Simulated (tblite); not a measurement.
Parent: `[CH2:1]=[N:2][SiH2:3][SiH2:4][O:5][CH3:6]` with C1–N2–Si3–Si4 -113°, N2–Si3–Si4–O5 167°, Si3–Si4–O5–C6 56°, C2H9NOSi2.

Computed geometry: GFN2-xTB, gas phase. One conformer each, not checked by frequencies here.

```json
{"coordinate of the parent": "C1=N2", "value": "1.247 Å"}
{"coordinate of the parent": "N2–Si3", "value": "1.716 Å"}
{"coordinate of the parent": "Si3–Si4", "value": "2.305 Å"}
{"coordinate of the parent": "Si4–O5", "value": "1.629 Å"}
{"coordinate of the parent": "O5–C6", "value": "1.390 Å"}
{"coordinate of the parent": "C1–N2–Si3", "value": "135.4°"}
{"coordinate of the parent": "N2–Si3–Si4", "value": "104.6°"}
{"coordinate of the parent": "Si3–Si4–O5", "value": "110.2°"}
{"coordinate of the parent": "Si4–O5–C6", "value": "128.9°"}
```

How does the shared frame change in `[CH2:1]=[N:2][SiH2:3][Si@@H:4]([CH2:5][SiH3:6])[O:7][CH3:8]` with C1–N2–Si3–Si4 103°, N2–Si3–Si4–C5 -108°, Si3–Si4–C5–Si6 58°, Si3–Si4–O7–C8 51°, C3H13NOSi3? Atoms pair as C1 = C1, N2 = N2, Si3 = Si3, Si4 = Si4, O5 = O7, C6 = C8 (parent first).

```json
{"parent": "C1=N2", "relative": "C1=N2", "value in the relative": "1.249 Å", "change": "+0.002"}
{"parent": "N2–Si3", "relative": "N2–Si3", "value in the relative": "1.719 Å", "change": "+0.003"}
{"parent": "Si3–Si4", "relative": "Si3–Si4", "value in the relative": "2.309 Å", "change": "+0.004"}
{"parent": "Si4–O5", "relative": "Si4–O7", "value in the relative": "1.628 Å", "change": "-0.001"}
{"parent": "O5–C6", "relative": "O7–C8", "value in the relative": "1.395 Å", "change": "+0.005"}
{"parent": "C1–N2–Si3", "relative": "C1–N2–Si3", "value in the relative": "135.4°", "change": "0.0"}
{"parent": "N2–Si3–Si4", "relative": "N2–Si3–Si4", "value in the relative": "105.1°", "change": "+0.5"}
{"parent": "Si3–Si4–O5", "relative": "Si3–Si4–O7", "value in the relative": "113.1°", "change": "+2.9"}
{"parent": "Si4–O5–C6", "relative": "Si4–O7–C8", "value in the relative": "127.3°", "change": "-1.6"}
```

Of the parent's bonds, Si3–Si4 and O5–C6 change most and about equally (+0.004 to +0.005 Å). Bonds of the relative outside the shared frame: Si4–C5 1.897, C5–Si6 1.896 Å. Point group C1 → C1.

How does the shared frame change in `[CH2:1]=[N:2][SiH2:3][Si@H:4]([O:5][CH3:6])[C:7]([NH2:8])=[O:9]` with C1–N2–Si3–Si4 -113°, N2–Si3–Si4–O5 -49°, Si3–Si4–O5–C6 55°, Si3–Si4–C7–N8 117°, Si4–C7–N8–H 4° and 179°, C3H10N2O2Si2? Atoms pair as C1 = C1, N2 = N2, Si3 = Si3, Si4 = Si4, O5 = O5, C6 = C6 (parent first).

```tsv
parent	relative	value in the relative	change
C1=N2	C1=N2	1.250 Å	+0.003
N2–Si3	N2–Si3	1.723 Å	+0.007
Si3–Si4	Si3–Si4	2.311 Å	+0.006
Si4–O5	Si4–O5	1.635 Å	+0.006
O5–C6	O5–C6	1.400 Å	+0.010
C1–N2–Si3	C1–N2–Si3	135.9°	+0.5
N2–Si3–Si4	N2–Si3–Si4	103.4°	-1.2
Si3–Si4–O5	Si3–Si4–O5	113.0°	+2.8
Si4–O5–C6	Si4–O5–C6	126.6°	-2.3
```

Of the parent's bonds, O5–C6 changes most (+0.010 Å). Bonds of the relative outside the shared frame: Si4–C7 1.908, C7–N8 1.347, C7=O9 1.219 Å. Point group C1 → C1.

Run times: 3 timed runs behind this (GFN2-xTB geometry optimisation; inputs of 15 to 21 atoms) took 1.7 to 4.4 s of wall time each, on one thread of Arm Neoverse N1. The hosts were shared, so the times are rough.
